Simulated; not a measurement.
Tm4+, configuration [Xe] 4f11.

All-electron calculation, scalar-relativistic Kohn-Sham, PBE, spin-unpolarised, spherical densities, finite nucleus; Fermi nuclear charge, rms radius 5.2256 fm. Program: a radial shooting solver on a logarithmic mesh with Libxc functionals.

Energy parts (eV):
part                      energy
total                 -369058.80
kinetic                401071.45
electron-nucleus      -903489.23
Hartree                141064.64
exchange-correlation    -7705.66

Orbitals (lengths in bohr, moments of r in powers of bohr; <r^-3> diverges for s and p1/2; r(max) is where P^2 peaks):
orbital  occ.  eigenvalue (eV)   <1/r>       <r^4>   r(max)  <r^-3>
1s          2        -59330.11   79.07   8.080e-07  0.01261       -
2s          2        -10056.93   18.42   0.0001249  0.07190       -
2p          6        -8887.199   16.97  0.00009543  0.05855   15130
3s          2        -2304.922   6.800    0.004694   0.2033       -
3p          6        -1950.607   6.342    0.004970   0.2002    3279
3d         10        -1512.791   6.008    0.003888   0.1633   433.0
4s          2        -499.1722   2.879      0.1128   0.4640       -
4p          6        -382.4258   2.633      0.1489   0.4851   746.7
4d         10        -227.2407   2.333      0.2267   0.5000   83.41
5s          2        -101.3993   1.124       3.581    1.070       -
5p          6         -72.5534  0.9588       6.535    1.208   108.2
4f         11         -56.7067   1.803       1.007   0.4884   12.81
5d          0         -38.3385  0.6868       24.43    1.569   7.134
6s          0         -33.9679  0.4801       88.31    2.516       -

The highest occupied level is 4f at -56.707 eV. Summed over all electrons, <r^2> = 29.91 bohr^2, which gives a Langevin (diamagnetic) susceptibility term of -23.7 x 10^-6 cm^3/mol. The density falls to 0.001 e/bohr^3 at r = 2.95 bohr.

Run time: the calculation behind this needed 0.2 s (wall time) on one thread (processor not recorded).
